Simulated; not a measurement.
H$_{2}$B, charge +1, singlet, at a GFN2-xTB geometry (a state made from the parent by changing its charge); SC-NEVPT2/def2-SVP, CASSCF(4,4).

Input for the program:
Input:
```yaml
crystal:
  periodic: [false, false, false]
  atoms:
    - {symbol: B, position_ang: [0.00000000, 0.00000000, 0.00000000]}
    - {symbol: H, position_ang: [-0.00000000, -0.00000000, -1.17539427]}
    - {symbol: H, position_ang: [0.00000000, 0.00000000, 1.17539427]}
basis:
  gaussian:
    orbitals: def2-SVP
total_charge: 1
magnetization: {spin_polarized: false}
correlation: {method: sc_nevpt2, electrons: all, active_space: {window: {electrons: 4, orbitals: 4}}}
```

Output, abridged:

```
Functional definition: HF
250 factors; integrals over basis functions are off by at most 8.1e-4 eV
mean field evaluation 1: about -692.1691 eV, gradient 7.8e0 eV
mean field evaluation 2: about -692.1686 eV, gradient 7.8e0 eV
mean field evaluation 4: about -692.4696 eV, gradient 1.5e-1 eV
mean field evaluation 8: about -692.4697 eV, gradient 6.7e-5 eV
mean field -692.46969396 eV, -25.4477918802 hartree, gradient 3.3e-7 eV, S^2 0.000000; 0 other end points of the search recorded, 0 dependent functions left out
reference -692.46969396 eV, -25.4477918802 hartree; 3, 3 occupied and 21, 21 virtual orbitals, 250 factors
state -693.22411581 eV, -25.4755163717 hartree
state -693.22411581 eV, -25.4755163717 hartree; corrected -694.02363869 eV, -25.5048982958 hartree
Total energy: -694.02363869 eV, -25.5048982958 hartree
```
